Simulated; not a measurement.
Wavefunction ladder for CH$_{9}$BSi$_{2}$, SMILES `B[SiH](C)[SiH3]`

```xyz
13

B     1.6868   -1.0926    0.3864
Si    0.1708   -0.2721   -0.5998
C     0.3439    1.5404   -1.0748
Si   -1.5411   -0.5010    1.0086
H     1.8169   -2.2809    0.4309
H     2.4300   -0.4303    1.0518
H    -0.2747   -1.0793   -1.7738
H    -0.5935    1.9355   -1.4715
H     1.1151    1.6669   -1.8380
H     0.6277    2.1374   -0.2053
H    -1.7838   -1.9295    1.3449
H    -1.1925    0.2232    2.2623
H    -2.8054    0.0823    0.4782
```

Charge 0, multiplicity 1. Geometry: relaxed with PBE0-D4/def2-TZVP. Frozen core, restricted reference. CBS rows extrapolate triple and quadruple zeta; past MP2 they add the triple-zeta difference.

```tsv
basis	HF (Eh)	MP2 corr.	CCSD corr.	(T)	CCSD(T) total
def2-SVP	-645.39218	-0.43280	-0.50767	-0.01398	-645.91383
def2-TZVPP	-645.66928	-0.53544	-0.60682	-0.02188	-646.29798
def2-QZVPP	-645.69026	-0.57116	–	–	–
CBS(def2)	-645.69315	-0.59762	-0.66901	as TZ	-646.38404
```

Wall-clock times of runs on this molecule (13 atoms): PBE0-D4/def2-SVP single point, 1.1 s; CCSD(T)/def2-SVP single point, 3.6 s; PBE0-D4/def2-TZVP relaxation, 26 s; PBE0-D4/def2-TZVP vibrational analysis, 2.6 min. They ran on 4 threads of Arm Neoverse V1. The hosts were shared with other jobs. The program was a development build.
